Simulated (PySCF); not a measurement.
## Dipole response of Cm(57+) (curium, charge +57)

[Kr] 4d3, high-spin 4F determinant. Calculation: PySCF 2.14, in an even-tempered Gaussian basis (18 s from 8.3 bohr⁻², ratio 2.5; 14 p from 11 bohr⁻², ratio 2.5; 8 d from 11 bohr⁻², ratio 2.5; 4 f from 46 bohr⁻², ratio 2.7; 3 g from 69 bohr⁻², ratio 2.7); the spin-free X2C one-electron Hamiltonian (Gaussian nucleus). Coupled (time-dependent) response in atomic units; α is the mean over directions.

```csv
method,mean α (bohr³),C₆ (like pair),S(−4)
PBE0,0.01081,0.001914,3.376e-05
```

S(−4) is the Cauchy moment in α(ω) = α(0) + S(−4) ω² + …

Spin-orbit coupling is absent.

α(iu) at PBE0:

| u (hartree) | α(iu) (bohr³) |
| --- | --- |
| 0 | 0.01081 |
| 2.00 | 0.01068 |
| 4.00 | 0.01030 |
| 8.00 | 0.009076 |
| 12.0 | 0.007663 |
| 16.0 | 0.006398 |
| 20.0 | 0.005375 |
| 30.0 | 0.003700 |
| 40.0 | 0.002773 |
| 60.0 | 0.001827 |
| 100 | 0.001063 |

A single London oscillator, α(iu) = α/(1 + u²/ω²), gives C₆ = (3/4) ω α². Matching the computed C₆ needs ω = 4 × 0.001914 / (3 × 0.01081²) = 21.8 hartree.

For an ion, C₆ is the dispersion term alone; charge-induced terms of lower order in 1/R come first.

Spin-orbit coupling is strong in this species (close to jj coupling), so the high-spin LS determinant is a model state, not a physical level.
